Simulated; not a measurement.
Species: Lv I. Configuration: [Rn] 5f14 6d10 7s1.75 7p4.25 (fractional occupations, a model configuration).

Calculated with a radial shooting solver on a logarithmic mesh with Libxc functionals: Dirac Kohn-Sham, LDA (Slater exchange, Perdew-Wang correlation), spin-unpolarised, spherical densities, finite nucleus; open shells fill j = l - 1/2 first; Fermi nuclear charge, rms radius 6.12 fm (estimated from 0.836 A^(1/3) + 0.57 fm).

Energy parts (Ry):
| part | energy |
|---|---|
| total | -104427.5060 |
| kinetic | 155652.8410 |
| electron-nucleus | -295307.1431 |
| Hartree | 36689.2428 |
| exchange-correlation | -1462.4467 |

Orbitals (lengths in bohr, moments of r in powers of bohr; <r^-3> diverges for s and p1/2; r(max) is where P^2 peaks):
orbital,occ.,eigenvalue (Ry),<r^-3>,r(max)
1s1/2,2,-15495.65,-,0.004769
2s1/2,2,-3205.924,-,0.03225
2p1/2,2,-3138.634,-,0.02034
2p3/2,4,-2160.874,85070,0.03315
3s1/2,2,-866.6860,-,0.09357
3p1/2,2,-830.7295,-,0.08448
3p3/2,4,-592.8381,23540,0.1092
3d3/2,4,-533.4040,4279,0.08220
3d5/2,6,-494.7176,2750,0.08809
4s1/2,2,-252.4120,-,0.2076
4p1/2,2,-234.1110,-,0.2013
4p3/2,4,-165.5018,7015,0.2462
4d3/2,4,-136.3643,1257,0.2321
4d5/2,6,-125.7509,776.4,0.2433
4f5/2,6,-87.59628,213.8,0.1976
4f7/2,8,-84.43566,192.1,0.2023
5s1/2,2,-68.26866,-,0.4115
5p1/2,2,-59.81199,-,0.4132
5p3/2,4,-39.56000,2065,0.4963
5d3/2,4,-27.08129,338.7,0.5098
5d5/2,6,-24.29550,204.5,0.5323
5f5/2,6,-9.39198,43.86,0.5621
5f7/2,8,-8.76386,38.75,0.5739
6s1/2,2,-13.83392,-,0.8032
6p1/2,2,-10.59560,-,0.8353
6p3/2,4,-5.96558,445.1,1.023
6d3/2,4,-2.11618,51.98,1.181
6d5/2,6,-1.70406,29.51,1.250
7s1/2,1.75,-1.52572,-,1.750
7p1/2,2,-0.76052,-,1.986
7p3/2,2.25,-0.29611,35.38,2.729

The highest occupied level is 7p3/2 at -4.029 eV. Summed over all electrons, <r^2> = 96.33 bohr^2, which gives a Langevin (diamagnetic) susceptibility term of -76.3 x 10^-6 cm^3/mol. The density falls to 0.001 e/bohr^3 at r = 4.88 bohr.

Timing: the run behind this took 0.28 s (wall time) on one thread (processor not recorded).
